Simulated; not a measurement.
The same path of CH$_{6}$OSn (9 atoms, charge 0, multiplicity 1) was run 3 times with different band settings. Lost on the way: Sn1–H2, Sn1–H3. Made: H2–H3.

These are results of RKS PBE-D4/def2-SVP, not measurements.

Relaxed end points:

```xyz
9
Properties=species:S:1:pos:R:3
Sn 0.168 -0.067 0.034
H 0.304 -0.068 1.769
H 1.698 0.151 -0.735
O -0.824 1.595 -0.549
H -1.655 1.681 -0.044
C -0.871 -1.833 -0.676
H -1.847 -1.936 -0.164
H -1.035 -1.748 -1.767
H -0.258 -2.732 -0.468
```

```xyz
9
Properties=species:S:1:pos:R:3
Sn 0.233 0.265 -1.374
H 1.216 -0.660 1.370
H 1.687 -0.062 1.248
O -1.209 1.576 -0.788
H -1.965 1.098 -0.390
C -0.909 -1.557 -0.738
H -1.454 -1.382 0.215
H -1.662 -1.791 -1.522
H -0.257 -2.446 -0.618
```

Common settings: spring 5.0 eV/Å²; optimiser quadratic models (default); start path through a guess of the saddle point; force threshold 0.03 eV/Å; iteration limit 60; end points relaxed.

| run | movable images | climbing image |
| --- | --- | --- |
| 1 | 5 | yes |
| 2 | 3 | yes |
| 3 | 4 | no |

What does each run give, and how far can it be trusted?

Run 1: converged after 19 iterations, highest image 2.050 eV above the first end. Beside the main top the profile has a ripple of under 15 meV (maxima at images 1, 3), which may be a very shallow well or noise. Neighbouring images differ by up to 2.0 eV, so the band resolves the path poorly. A vibrational analysis at the climbing image gives one clearly imaginary mode, 1131i cm⁻¹: a first-order saddle point.
Run 2: converged after 22 iterations, highest image 2.050 eV above the first end. Neighbouring images differ by up to 2.0 eV, so the band resolves the path poorly. Another band between the same ends (5 images) ends at a top of the same energy, where a vibrational analysis finds 1 clearly imaginary mode. So few images can step over the top or miss a turn of the path.
Run 3: converged after 17 iterations, highest image 1.901 eV above the first end. Neighbouring images differ by up to 1.5 eV, so the band resolves the path poorly. No image climbed, so the highest image needn't sit at the top of the path.
The orbitals stay closed-shell, which can raise the energy where a bond breaks towards radicals; this wasn't checked here.

Wall times: PBE-D4/def2-SVP relaxation (2 runs, 9 atoms), 13 to 21 s each; PBE-D4/def2-SVP vibrational analysis, 35 s; PBE-D4/def2-SVP path search (3 runs, 9 atoms), 68 to 98 s each. They ran on 2 threads of Arm Neoverse V2. Launch command: `dft run input.yaml --threads 2 --pin off --max-ram 3072MiB --backend cpu --events-out ev --progress --plain --runs-dir out`. The times give a sense of scale, and aren't a controlled comparison. The hosts were shared, and the program was a development build.
